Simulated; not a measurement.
Gas-phase electronic energies from the program, PBE0-D4/def2-TZVP geometries. CCSD(T)/CBS adds triple-zeta CCSD(T) − MP2 to the extrapolated MP2 energy (def2 sets, frozen cores). DFT in def2-TZVPP. def2 core potentials past Kr. For Te outer-core shells are correlated without core-valence functions, which leaves a few kJ/mol of doubt a bond. Scalar relativity is left out up to krypton.

Reaction (formal exchange of groups at a Te–Zn bond): `[CH3][Zn][TeH]` + propane → `CC(C)[TeH]` + `[CH3][ZnH]`

```
        level  ΔE (eV)
       PBE-D4     1.60
HF/def2-QZVPP     1.99
```

**Question.** What does CCSD(T)/CBS give? (Best estimate.)

**Answer.** The calculation gave: +1.67 eV. The listed levels differ from it by -0.07, 0.32 eV.

Largest T1 diagnostic among the species: 0.014.

The D4 term adds −0.12 eV with B3LYP and −0.06 eV with PBE0; it sums over pairs of atoms, weighted by their polarisabilities, and B3LYP, whose exchange is more repulsive, gets the larger term. At CCSD(T), def2-SVP lies +0.13 eV from the extrapolated value and def2-TZVPP −0.08 eV. In def2-TZVPP, CCSD(T) changes the Hartree–Fock value by −0.41 eV (the triples alone add −0.06 eV) and MP2 changes it by −0.41 eV.

B3LYP here is the variant with VWN-RPA as its local correlation; programs differ in this.

CCSD(T)/CBS has its own doubt, a few kJ/mol and more with outer-core shells, so smaller differences from it don't rank the levels.

Wall-clock times of runs on species here (6 to 12 atoms): PBE0-D4/def2-TZVPP single point (4 runs), 1 to 4 s each; CCSD(T)/def2-SVP single point (2 runs), 2.2 to 9 s each; MP2/def2-QZVPP single point (2 runs), 22 to 42 s each; CCSD(T)/def2-TZVPP single point (2 runs), 55 s to 4.6 min each. They ran on 2 to 4 threads of Arm Neoverse V1 or Arm Neoverse V2 (where recorded). Some hosts were shared with other jobs. The program was a development build.
